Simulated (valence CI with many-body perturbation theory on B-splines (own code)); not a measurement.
Level structure of Th76+

Level of theory: relativistic CI+MBPT: four valence electrons over a frozen Dirac-Fock core [Ne], a basis of 11 s, 11 p, 10 d, 8 f, 5 g, 2 h functions for each j, with the one-electron correlation potential Σ1 (screened to all orders), the two-electron term Σ2, the three-electron term Σ3, Breit, model QED; selected single and double excitations, second order for the rest, scaled by the run's own slope (own B-spline code, finite nucleus).

No measured spectrum was set against this ion. As an estimate, large intervals hold to a few tenths of a per cent, small ones and those within an open d or f shell to about a per cent. Among the levels kept, up to 600 cm⁻¹ of a level comes from second order outside the variational space, and about a tenth of that is noise between levels of different J, which matters for small intervals.

Levels 1 to 45 of 165, with energies above the lowest level, (3s^2 3p1/2^2) J=0. "Leading %" is the weight of the configuration and term that name the level; weights of strongly mixed levels are sums over their largest components and can fall short. In the jj column 3d3/2^4 stands for four electrons in 3d with j = 3/2. Lifetimes count E1, E2, E3, M1 and M2 decay at the calculated energies, and are blank where another channel may lead or the interval is too uncertain; long ones can be off by a factor of two.

```
No.  Configuration  Term  J  E (× 10³ cm⁻¹)  Leading %  Lifetime    Second component                    Leading jj
  1        3s2 3p2    3P  0            0.00         68               32 % 3s2 3p2 1S          3s^2 3p1/2^2 (100 %)
  2        3s2 3p2    3P  1          7424.9        100    214 ps                          3s^2 3p1/2 3p3/2 (100 %)
  3        3s2 3p2    1D  2          7515.9         66   4.89 ns     34 % 3s2 3p2 3P      3s^2 3p1/2 3p3/2 (100 %)
  4         3s 3p3   3P°  2          9324.1         48   19.6 ps     24 % 3s 3p3 5S°       3s 3p1/2^2 3p3/2 (98 %)
  5         3s 3p3   1P°  1          9576.4         24    308 fs     24 % 3s 3p3 3D°       3s 3p1/2^2 3p3/2 (75 %)
  6      3s2 3p 3d   3F°  2          9700.1         74   53.6 ps  19 % 3s2 3p 3d 1D°       3s^2 3p1/2 3d3/2 (99 %)
  7      3s2 3p 3d   3D°  1           10206         39   35.7 fs  24 % 3s2 3p 3d 1P°       3s^2 3p1/2 3d3/2 (76 %)
  8      3s2 3p 3d   3P°  2           11529         47   1.11 ps  35 % 3s2 3p 3d 3D°       3s^2 3p1/2 3d5/2 (99 %)
  9      3s2 3p 3d   3F°  3           11551         48   1.48 ps  30 % 3s2 3p 3d 1F°      3s^2 3p1/2 3d5/2 (100 %)
 10      3s 3p2 3d    3D  1           11647         47   10.2 ps   35 % 3s 3p2 3d 5F      3s 3p1/2^2 3d3/2 (100 %)
 11      3s 3p2 3d    3D  2           11727         30   10.4 ps   15 % 3s 3p2 3d 5F       3s 3p1/2^2 3d3/2 (99 %)
 12      3s 3p2 3d    3D  3           13429         38   1.39 ps   17 % 3s 3p2 3d 5D      3s 3p1/2^2 3d5/2 (100 %)
 13      3s 3p2 3d    3D  2           13576         26   1.30 ps   24 % 3s 3p2 3d 3F       3s 3p1/2^2 3d5/2 (99 %)
 14        3s2 3p2    3P  2           15021         65   45.2 ps     34 % 3s2 3p2 1D           3s^2 3p3/2^2 (99 %)
 15        3s2 3p2    1S  0           15231         67   59.6 ps     32 % 3s2 3p2 3P           3s^2 3p3/2^2 (99 %)
 16         3s 3p3   3D°  2           16630         49    345 fs     45 % 3s 3p3 5S°       3s 3p1/2 3p3/2^2 (95 %)
 17         3s 3p3   3D°  3           16834         95    489 fs                           3s 3p1/2 3p3/2^2 (95 %)
 18         3s 3p3   3P°  0           16929         81    299 fs  18 % 3s2 3p 3d 3P°       3s 3p1/2 3p3/2^2 (81 %)
 19         3s 3p3   1D°  2           17068         50    150 fs  17 % 3s2 3p 3d 3D°       3s 3p1/2 3p3/2^2 (64 %)
 20         3s 3p3   3P°  1           17092         27    188 fs     19 % 3s 3p3 3S°       3s 3p1/2 3p3/2^2 (75 %)
 21         3s 3p3   3P°  1           17228         32   52.8 fs     28 % 3s 3p3 3S°       3s 3p1/2 3p3/2^2 (98 %)
 22      3s2 3p 3d   3F°  3           17514         48   81.6 fs  38 % 3s2 3p 3d 1F°       3s^2 3p3/2 3d3/2 (95 %)
 23      3s2 3p 3d   3P°  1           17606         40   40.6 fs  30 % 3s2 3p 3d 3D°       3s^2 3p3/2 3d3/2 (75 %)
 24      3s2 3p 3d   3P°  0           17612         81   51.3 fs     18 % 3s 3p3 3P°       3s^2 3p3/2 3d3/2 (81 %)
 25      3s2 3p 3d   3D°  2           17616         34   32.7 fs     26 % 3s 3p3 1D°       3s^2 3p3/2 3d3/2 (60 %)
 26      3s 3p2 3d    5F  2           18779         33   1.18 ps   14 % 3s 3p2 3d 3P   3s 3p1/2 3p3/2 3d3/2 (83 %)
 27      3s 3p2 3d    5D  0           18833         77   5.21 ps   14 % 3s 3p2 3d 3P   3s 3p1/2 3p3/2 3d3/2 (96 %)
 28      3s 3p2 3d    5D  1           18857         49   2.70 ps   24 % 3s 3p2 3d 5F  3s 3p1/2 3p3/2 3d3/2 (100 %)
 29      3s2 3p 3d   3F°  4           18887         99    119 ps                           3s^2 3p3/2 3d5/2 (99 %)
 30      3s 3p2 3d    5F  3           18917         41   2.42 ps   36 % 3s 3p2 3d 3F   3s 3p1/2 3p3/2 3d3/2 (99 %)
 31      3s2 3p 3d   1D°  2           18998         43   1.64 ps  43 % 3s2 3p 3d 3P°       3s^2 3p3/2 3d5/2 (98 %)
 32            3p4    3P  2           19046         35    174 fs         18 % 3p4 1D        3p1/2^2 3p3/2^2 (53 %)
 33      3s 3p2 3d    3G  4           19100         33   12.7 ps   21 % 3s 3p2 3d 1G   3s 3p1/2 3p3/2 3d3/2 (98 %)
 34      3s2 3p 3d   3D°  3           19203         66    653 fs  31 % 3s2 3p 3d 1F°       3s^2 3p3/2 3d5/2 (97 %)
 35            3p4    1S  0           19204         42    146 fs         22 % 3p4 3P        3p1/2^2 3p3/2^2 (65 %)
 36      3s 3p2 3d    3F  2           19234         52    147 fs     10 % 3s2 3d2 3F   3s 3p1/2 3p3/2 3d3/2 (85 %)
 37      3s2 3p 3d   1P°  1           19319         61    887 fs  26 % 3s2 3p 3d 3P°       3s^2 3p3/2 3d5/2 (98 %)
 38      3s 3p2 3d    3D  3           19322         31   74.5 fs   19 % 3s 3p2 3d 1F   3s 3p1/2 3p3/2 3d3/2 (98 %)
 39      3s 3p2 3d    3P  1           19370         29   70.0 fs   24 % 3s 3p2 3d 5P   3s 3p1/2 3p3/2 3d3/2 (99 %)
 40      3s 3p2 3d    3G  3           19404         38   66.9 fs   20 % 3s 3p2 3d 3F   3s 3p1/2 3p3/2 3d3/2 (99 %)
 41      3s 3p2 3d    3D  1           19417         47   59.3 fs   14 % 3s 3p2 3d 1P   3s 3p1/2 3p3/2 3d3/2 (99 %)
 42      3s 3p2 3d    3D  2           19425         21   45.6 fs   16 % 3s 3p2 3d 5P   3s 3p1/2 3p3/2 3d3/2 (82 %)
 43      3s 3p2 3d    3F  2           19683         22   36.3 fs     17 % 3s2 3d2 3F   3s 3p1/2 3p3/2 3d3/2 (62 %)
 44      3s 3p2 3d    3D  1           19709         39   33.2 fs   25 % 3s 3p2 3d 1P   3s 3p1/2 3p3/2 3d3/2 (98 %)
 45      3s 3p2 3d    3P  0           19745         38   42.7 fs     21 % 3s2 3d2 3P   3s 3p1/2 3p3/2 3d3/2 (42 %)
```

The ionisation energy to 3s2 3p 2P°_1/2 of the next ion comes out as 10789 eV (NIST: 10790 ± 110 eV (theoretical)). All 165 levels together are meant to be complete up to 30076 × 10³ cm⁻¹.

The run behind this took 3.5 min of wall time on one thread of Arm Neoverse N1. The host was shared with other jobs, which can slow a run.
